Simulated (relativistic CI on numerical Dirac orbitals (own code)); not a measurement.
## No⁴⁰⁺: what numerical and physical settings do to a radial Dirac CI calculation

Reference input:

```
atom No  Z=102  charge=40  electrons=62
nucleus A=259  rms_radius_fm=5.8989
hamiltonian dirac-coulomb  breit=on  qed=on  c_scale=1
orbitals kli  potential=per-configuration
slater_scale 1
correlation none
mixing on
grid step=0.0125 r_max=4.9
scf mixing=0.4 start=green max_iterations=150 tolerance=2e-08 node_fill=0.05
configurations
  [Kr] 4d10 4f14 5s2
  [Kr] 4d10 4f14 5s 5p
  [Kr] 4d10 4f14 5p2
end
```

Computed lowest total energy -35825.20304 Ha, first excitation 647437.5 cm⁻¹, 33 SCF steps. Runs with settings changed; * marks those that are bad on purpose:

```tsv
Changed	Outcome	Lowest level	ΔE (Ha)	First excitation (cm⁻¹)	SCF steps	Message
Breit term off, QED terms off, start potential previous	converged	5s2 1S_0	-94.2	648578.0	24	
node fill of the KLI weights 0.01	converged	5s2 1S_0	0.0164	647675.5	33	
SCF tolerance 1e-06, Breit term off	converged	5s2 1S_0	-54.6	638636.7	30	
nuclear radius 7.6686 fm, SCF tolerance 0.0001	converged	5s2 1S_0	20.8	640825.4	24	
nuclear radius 58.9892 fm *	converged	5s2 1S_0	835	399433.2	33	
node fill of the KLI weights 5 *	converged	5s2 1S_0	0.421	642370.6	33
```
